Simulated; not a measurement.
Results of a calculation; reference values are marked as such.
Cn, configuration [Rn] 5f14 6d10 7s2 (a chosen configuration; the ground configuration is not known). Level of theory: Dirac Kohn-Sham, PBE, spin-unpolarised, spherical densities, finite nucleus; Fermi nuclear charge, rms radius 6.07 fm (estimated from 0.836 A^(1/3) + 0.57 fm) (a radial shooting solver on a logarithmic mesh with Libxc functionals).

Unscreened Slater integrals over Kohn-Sham orbitals (hartree). Large and small components are both included. Empty in this configuration: 7p1/2.

integral,value
"F0(6d5/2,6d5/2)",0.49799
"F2(6d5/2,6d5/2)",0.25894
"F4(6d5/2,6d5/2)",0.17148
"F0(6d5/2,7s1/2)",0.41170
"G2(6d5/2,7s1/2)",0.15340
"F0(6d5/2,6d3/2)",0.51961
"F2(6d5/2,6d3/2)",0.27021
"G2(6d5/2,6d3/2)",0.26848
"G4(6d5/2,6d3/2)",0.17847
"F0(6d5/2,6p3/2)",0.58039
"F2(6d5/2,6p3/2)",0.28138
"G1(6d5/2,6p3/2)",0.32062
"G3(6d5/2,6p3/2)",0.20065
"F0(6d5/2,7p1/2)",0.33194
"G3(6d5/2,7p1/2)",0.072375
"F0(7s1/2,7s1/2)",0.36682
"F0(7s1/2,6d3/2)",0.42234
"G2(7s1/2,6d3/2)",0.13545
"F0(7s1/2,6p3/2)",0.44814
"G1(7s1/2,6p3/2)",0.063194
"F0(7s1/2,7p1/2)",0.30890
"G1(7s1/2,7p1/2)",0.19216
"F0(6d3/2,6d3/2)",0.54439
"F2(6d3/2,6d3/2)",0.28588
"F0(6d3/2,6p3/2)",0.61617
"F2(6d3/2,6p3/2)",0.31203
"G1(6d3/2,6p3/2)",0.37517
"G3(6d3/2,6p3/2)",0.23461
"F0(6d3/2,7p1/2)",0.33736
"G1(6d3/2,7p1/2)",0.087658
"F0(6p3/2,6p3/2)",0.72996
"F2(6p3/2,6p3/2)",0.39942
"F0(6p3/2,7p1/2)",0.34968
"G2(6p3/2,7p1/2)",0.022926
"F0(7p1/2,7p1/2)",0.27210

Time and hardware: the run behind this took 0.25 s of wall time on one thread (processor not recorded).
